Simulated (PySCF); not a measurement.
## Fr: excitation energy

Fr [Rn] 7s1 (2S) → Fr [Rn] 7p1 (2P), as a difference of total energies. Computed with PySCF 2.14 in aug-cc-pVDZ-X2C (9s8p6d1f, 70 functions), with the spin-free X2C one-electron Hamiltonian (Gaussian nucleus). The calculations carry no spin-orbit coupling.

**Question.** Order these methods by the excitation energy they give, lowest first.
A. MN15
B. PBE0
C. r2SCAN
D. UHF

**Answer.** D (1.345 eV), C (1.393 eV), B (1.431 eV), A (1.872 eV).

For comparison: 1.657 eV (measured; NIST levels, between the centres of gravity of the two terms).
